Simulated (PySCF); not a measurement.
**Po²⁺: ionisation energy**

Po²⁺ [Xe] 4f14 5d10 6s2 6p2 (3P) → Po³⁺ [Xe] 4f14 5d10 6s2 6p1 (2P), as a difference of total energies. All numbers are calculated (PySCF 2.14, scalar relativity through the core potential, in aug-cc-pVQZ-PP with ECP60MDF (7s7p5d3f2g, 92 functions)). Correlated levels: valence: 5s2 5p6 5d10 frozen. The calculations carry no spin-orbit coupling.

```json
{"method": "UHF", "ionisation energy (eV)": "25.603"}
{"method": "LDA", "ionisation energy (eV)": "26.360"}
{"method": "PBE", "ionisation energy (eV)": "26.116"}
{"method": "PBE0", "ionisation energy (eV)": "26.182"}
{"method": "r2SCAN", "ionisation energy (eV)": "26.272"}
{"method": "BLYP", "ionisation energy (eV)": "25.990"}
{"method": "TPSS", "ionisation energy (eV)": "26.051"}
{"method": "PW91", "ionisation energy (eV)": "26.201"}
{"method": "B2PLYP", "ionisation energy (eV)": "26.048"}
{"method": "MP2 (valence)", "ionisation energy (eV)": "25.919"}
{"method": "SCS-MP2 (valence)", "ionisation energy (eV)": "25.861"}
```

Question: How much does correlation contribute at MP2 (valence)?

Answer: 25.919 − (25.603) = 0.316 eV, measured against UHF.

Spin-orbit coupling is strong in these open shells (close to jj coupling). The scalar numbers leave it out and a first-order estimate fails, so it can dominate the gap to the real levels.

Errors of the correlated levels include the incompleteness of this basis and the frozen core.

For comparison: 27.3 ± 0.7 eV (semi-empirical (NIST evaluation); NIST Atomic Spectra Database, ionization energies).
